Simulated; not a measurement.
Am VII, 89 electrons, occupied as [Rn] 5f3.

Method: scalar-relativistic Kohn-Sham, BLYP, spin-unpolarised, spherical densities, point nucleus; computed with a radial shooting solver on a logarithmic mesh with Libxc functionals.

Energy parts (eV):
| part | energy |
|---|---|
| total | -826801.75 |
| kinetic | 988277.95 |
| electron-nucleus | -2100301.51 |
| Hartree | 298790.33 |
| exchange-correlation | -13568.53 |

Orbitals (lengths in bohr, moments of r in powers of bohr; r(max) is where P^2 peaks; r(90%) holds 90 % of the orbital's charge):
| orbital | occ. | eigenvalue (eV) | r(90%) | <1/r> | <r^4> | r(max) |
|---|---|---|---|---|---|---|
| 1s | 2 | -125754.3 | 0.0241 | 130.7 | 1.639e-07 | 0.007639 |
| 2s | 2 | -23872.05 | 0.0853 | 30.79 | 0.00002210 | 0.04588 |
| 2p | 6 | -19594.17 | 0.0840 | 25.17 | 0.00002089 | 0.03962 |
| 3s | 2 | -6151.891 | 0.207 | 11.31 | 0.0007786 | 0.1302 |
| 3p | 6 | -4974.671 | 0.218 | 9.738 | 0.0009550 | 0.1339 |
| 3d | 10 | -4009.117 | 0.206 | 9.000 | 0.0007405 | 0.1096 |
| 4s | 2 | -1658.211 | 0.434 | 4.943 | 0.01547 | 0.2893 |
| 4p | 6 | -1274.449 | 0.474 | 4.305 | 0.02189 | 0.3110 |
| 4d | 10 | -907.5510 | 0.503 | 3.889 | 0.02721 | 0.3137 |
| 4f | 14 | -525.1421 | 0.515 | 3.550 | 0.02964 | 0.2707 |
| 5s | 2 | -436.5914 | 0.879 | 2.260 | 0.2638 | 0.5956 |
| 5p | 6 | -315.3816 | 0.997 | 1.943 | 0.4344 | 0.6631 |
| 5d | 10 | -192.4267 | 1.18 | 1.634 | 0.8262 | 0.7427 |
| 5f | 3 | -78.2732 | 1.68 | 1.177 | 3.408 | 0.9113 |
| 6s | 2 | -123.9947 | 1.84 | 1.018 | 5.006 | 1.228 |
| 6p | 6 | -91.1029 | 2.18 | 0.8424 | 9.918 | 1.436 |

The highest occupied level is 5f at -78.273 eV. The density falls to 0.001 e/bohr^3 at r = 3.10 bohr.

The run behind this took 0.19 s on one thread (processor not recorded).
